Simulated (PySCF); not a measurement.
## Frontier levels across methods

Compound: CH₅NOSi.
SMILES with atom numbers: `[CH2:1]=[N:2][SiH2:3][OH:4]` (hydrogens: H5, H6 on C1; H7, H8 on Si3; H9 on O4)

Geometry (PBE0-D3(BJ)/def2-SVP, Å), atoms numbered from 1 in this order:
```xyz
9
CH5NOSi angstrom
C      1.777    0.356    0.275
N      0.809    0.027   -0.463
Si    -0.810   -0.351    0.088
O     -1.892    0.642   -0.681
H      2.767    0.588   -0.163
H      1.726    0.440    1.384
H     -1.004   -0.106    1.548
H     -1.031   -1.789   -0.244
H     -1.842    0.659   -1.642
```

Basis pcSseg-2 throughout (PySCF), one geometry. Geometry: PBE0-D3(BJ)/def2-SVP, one conformer, isolated molecule.

Q: How do the orbital energies, the gap and the dipole change with the method?

A: 
| method | kind | HOMO (eV) | LUMO (eV) | gap (eV) | μ (D) | SCF cycles |
| --- | --- | --- | --- | --- | --- | --- |
| BLYP | GGA | -5.80 | -2.12 | 3.68 | 1.14 | 15 |
| OPBE | GGA | -5.85 | -2.13 | 3.72 | 1.09 | 16 |
| PBE | GGA | -5.89 | -2.26 | 3.64 | 1.12 | 16 |
| B97-D | GGA | -5.91 | -2.13 | 3.77 | 1.14 | 16 |
| LDA | LDA | -5.99 | -2.51 | 3.48 | 1.16 | 15 |
| BP86 | GGA | -6.00 | -2.33 | 3.67 | 1.14 | 15 |
| KT2 | GGA | -6.02 | -2.18 | 3.84 | 1.15 | 16 |
| KT3 | GGA | -6.04 | -2.16 | 3.88 | 1.12 | 16 |
| B97-2 | global hybrid | -7.02 | -1.19 | 5.83 | 1.23 | 13 |
| B3LYP | global hybrid | -7.07 | -1.39 | 5.68 | 1.24 | 14 |
| PBE0 | global hybrid | -7.28 | -1.14 | 6.14 | 1.25 | 14 |
| mPW1PW91 | global hybrid | -7.31 | -1.15 | 6.16 | 1.25 | 14 |
| BHandHLYP | global hybrid | -8.63 | 0.03 | 8.66 | 1.37 | 13 |
| CAM-B3LYP | range-separated hybrid | -8.69 | 0.04 | 8.73 | 1.31 | 13 |
| wB97X-D | range-separated hybrid | -9.17 | 0.73 | 9.90 | 1.30 | 14 |
| LC-wPBE | range-separated hybrid | -10.01 | 1.27 | 11.28 | 1.34 | 14 |
| HF | Hartree–Fock | -10.77 | 2.66 | 13.43 | 1.54 | 11 |

The HOMO spans 4.96 eV, from BLYP down to HF, and the gap runs from 3.48 eV (LDA) to 13.43 eV (HF). Over the methods BLYP (0 %), OPBE (0 %), PBE (0 %), B97-D (0 %), LDA (0 %), BP86 (0 %), KT2 (0 %), KT3 (0 %), B97-2 (21 %), B3LYP (20 %), PBE0 (25 %), mPW1PW91 (25 %), BHandHLYP (50 %), HF (100 %), a straight line through the gap against the share of exact exchange rises by 0.98 eV for each 10 % (correlation coefficient 0.999). The dipole ranges from 1.09 D (OPBE) to 1.54 D (HF). This basis has no diffuse functions.

Cost: 17 timed runs behind this (inputs of 9 atoms) took 8 to 25 s of wall time each (median 19 s), on one thread of Arm Neoverse V2. Of these: HF/pcSseg-2 NMR shielding, 8 s; B3LYP/pcSseg-2 NMR shielding, 15 s; LDA/pcSseg-2 NMR shielding, 17 s; CAM-B3LYP/pcSseg-2 NMR shielding, 20 s; OPBE/pcSseg-2 NMR shielding, 20 s; LC-wPBE/pcSseg-2 NMR shielding, 25 s. Each time covers all that its run computed. The hosts were shared with other jobs.
